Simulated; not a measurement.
A set of 12 reactions (redistribution), with CCSD(T)/CBS values in kJ/mol:

```json
{"reaction": "`CB([SeH])[SeH]` + `[OH][SnH2][OH]` → `CB(O)[SeH]` + `[OH][SnH2][SeH]`", "ΔE": "-103.6"}
{"reaction": "`O[SiH](F)[S][GeH3]` + `BBO` → `OB[SiH](O)F` + `B[S][GeH3]`", "ΔE": "-16.7"}
{"reaction": "`O[SiH](Cl)O[SiH2]Cl` + `[SiH3]C[CH2][GeH3]` → `[SiH3]CC[SiH2]Cl` + `O[SiH](Cl)[O][GeH3]`", "ΔE": "68.9"}
{"reaction": "`[NH2][Zn][AlH][F]` + `C[SiH2][SiH2][AlH2]` → `[F][AlH][SiH2][SiH2][AlH2]` + `[CH3][Zn][NH2]`", "ΔE": "-26.3"}
{"reaction": "`C[SiH](C)[NH][AlH2]` + `BOC(C)C` → `BO[SiH](C)C` + `CC(C)[NH][AlH2]`", "ΔE": "-32.5"}
{"reaction": "`N[SiH2][SiH](O)F` + `CO[SiH](N)F` → `N[SiH2]O[SiH](N)F` + `C[SiH](O)F`", "ΔE": "-258.3"}
{"reaction": "`[CH3][Al]([SH])[Br]` + `[F][SnH2][F]` → `[CH3][Al]([F])[SH]` + `[F][SnH2][Br]`", "ΔE": "-66.9"}
{"reaction": "`CB([SiH3])BCl` + `OC(F)[SiH3]` → `CB([SiH3])[SiH3]` + `OC(F)BCl`", "ΔE": "-4.2"}
{"reaction": "`[AlH2][SiH2][SiH2][SiH3]` + `CBCF` → `[SiH3][SiH2][SiH3]` + `CB[CH](F)[AlH2]`", "ΔE": "16.5"}
{"reaction": "`C=C([SeH])[SiH2]F` + `C[SiH](C)[GeH3]` → `C[SiH](C)[SiH2]F` + `C=[C]([GeH3])[SeH]`", "ΔE": "46.1"}
{"reaction": "`CO[Si](C)(N)Cl` + `O/C=C/[SiH3]` → `CO[SiH](C)N` + `O/C=C/[SiH2]Cl`", "ΔE": "25.4"}
{"reaction": "`N[SiH2][SiH](O)F` + `[SiH3]C[SeH]` → `N[SiH2]C[SeH]` + `O[SiH](F)[SiH3]`", "ΔE": "-17.2"}
```

Calculated with an electronic-structure code (gas phase, PBE0-D4/def2-TZVP geometries, no zero-point term in ΔE). CBS: MP2 limit from def2 TZ/QZ plus the TZ coupled-cluster correction, frozen cores. Double bonds are as drawn, so ΔE can hold a change between cis and trans. DFT in def2-TZVPP. B3LYP here is the variant with VWN-RPA as its local correlation; programs differ in this. def2 core potentials past Kr. For Br, Ge, Se, Sn outer-core shells are correlated without core-valence functions, which leaves a few kJ/mol of doubt a bond. Scalar relativity is left out up to krypton. Each species was taken in one conformer, which may not be the lowest. Close contacts that the SMILES don't draw, and that count in the energies: Al···F 1.96 Å in `[F][AlH][SiH2][SiH2][AlH2]`; H···Al 2.01 Å in `[AlH2][SiH2][SiH2][SiH3]`.

Question: Give the mean, mean absolute and largest difference (level minus CCSD(T)/CBS, kJ/mol) for: PBE-D4, r2SCAN-D4, PBE0-D4, r2SCAN, B3LYP, HF/def2-TZVPP, SCS-MP2/def2-TZVPP, CCSD(T)/def2-TZVPP, HF/def2-QZVPP, MP2/def2-QZVPP, SCS-MP2/def2-QZVPP, HF/CBS(def2), MP2/CBS(def2), CCSD/CBS(def2). (An estimate is asked.)

Answer: The calculation gave: 
```csv
level,mean,mean absolute,largest
PBE-D4,2.2,5.8,33.5
r2SCAN-D4,0.6,3.0,7.6
PBE0-D4,1.4,4.3,20.0
r2SCAN,0.5,3.0,8.1
B3LYP,0.9,5.4,18.0
HF/def2-TZVPP,2.0,9.6,37.4
SCS-MP2/def2-TZVPP,-0.3,2.3,5.9
CCSD(T)/def2-TZVPP,-0.2,1.7,-4.0
HF/def2-QZVPP,1.6,9.9,36.5
MP2/def2-QZVPP,-1.4,2.9,-12.8
SCS-MP2/def2-QZVPP,-0.4,2.5,-7.1
HF/CBS(def2),1.5,9.9,36.3
MP2/CBS(def2),-1.2,3.3,-13.3
CCSD/CBS(def2),0.3,2.1,5.5
```

The largest T1 diagnostic in the set is 0.016, for `[NH2][Zn][AlH][F]` (customary mark 0.02).

CCSD(T)/CBS is a level of theory with its own doubt, and the functionals carry their triple-zeta basis error, so these figures describe this set and don't rank the functionals.

Wall-clock times of runs on species here (5 to 15 atoms): PBE-D4/def2-TZVPP single point (47 runs), 0.85 to 5.5 s each on 2 to 4 threads, plus one NVIDIA H100 GPU for 8 of the runs; PBE0-D4/def2-TZVPP single point (47 runs), 0.95 to 7.5 s each on 2 to 4 threads, plus one NVIDIA H100 GPU for 8 of the runs; CCSD(T)/def2-QZVPP single point, 10 s on one NVIDIA H100 GPU, with 2 threads; MP2/def2-QZVPP single point (44 runs), 3.2 to 56 s each on 2 to 4 threads, plus one NVIDIA H100 GPU for 8 of the runs; CCSD(T)/def2-TZVPP single point (45 runs), 2.4 s to 24 min each on 2 to 4 threads, plus one NVIDIA H100 GPU for 10 of the runs; PBE0-D4/def2-TZVP vibrational analysis (28 runs), 9.5 s to 6.3 min each on 2 to 4 threads, plus one NVIDIA H100 GPU for one of the runs. They ran on various AMD EPYC, Arm Neoverse and Intel Xeon processors (where recorded). Some hosts and some GPUs were shared, so the times are rough. The program was a development build.
